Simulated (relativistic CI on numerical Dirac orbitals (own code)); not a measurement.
## Inner-shell lines of I XVIII

Computed by Dirac-Coulomb-Breit CI, KLI orbitals optimised for each configuration, model QED (radiative potential, 1s self-energy scaled to tabulated hydrogen-like ionisation energies), unscaled Slater integrals (own radial code, finite nucleus).

CI space (outside the closed core 1s2 2s2 3s2 3p6 3d10 4s2 4p6): 2p6, 2p5 4d, 2p5 5s, 2p5 5d. Levels of other configurations are missing.

The table holds the strongest lines. The upper levels have an inner-shell vacancy. Auger decay, open to those above the ionisation limit, is not computed, and radiative decays to configurations outside the model are missing too. Absolute energies can be off by a few tenths of a per cent, so close lines can change order. LS names give the leading component, which can be well under half, for lower levels too. Brackets number the levels in order of energy.

```tsv
E (eV)	Upper	Lower	A (s⁻¹)	gA (s⁻¹)
4579.0	2p5 4d 3P°_1 [3]	2p6 1S_0 [1]	8.60e+10	2.58e+11
4586.2	2p5 4d 1P°_1 [9]	2p6 1S_0 [1]	8.35e+13	2.50e+14
4712.9	2p5 5s 1P°_1 [11]	2p6 1S_0 [1]	1.51e+12	4.53e+12
4773.6	2p5 5d 3P°_1 [13]	2p6 1S_0 [1]	4.85e+10	1.46e+11
4776.3	2p5 5d 1P°_1 [19]	2p6 1S_0 [1]	3.15e+13	9.45e+13
4877.1	2p5 4d 3D°_1 [21]	2p6 1S_0 [1]	4.86e+13	1.46e+14
5008.1	2p5 5s 3P°_1 [25]	2p6 1S_0 [1]	5.66e+11	1.70e+12
5070.0	2p5 5d 3D°_1 [27]	2p6 1S_0 [1]	1.79e+13	5.36e+13
```

Timing: the calculation behind this took 0.19 s (wall time) on one thread (processor not recorded).
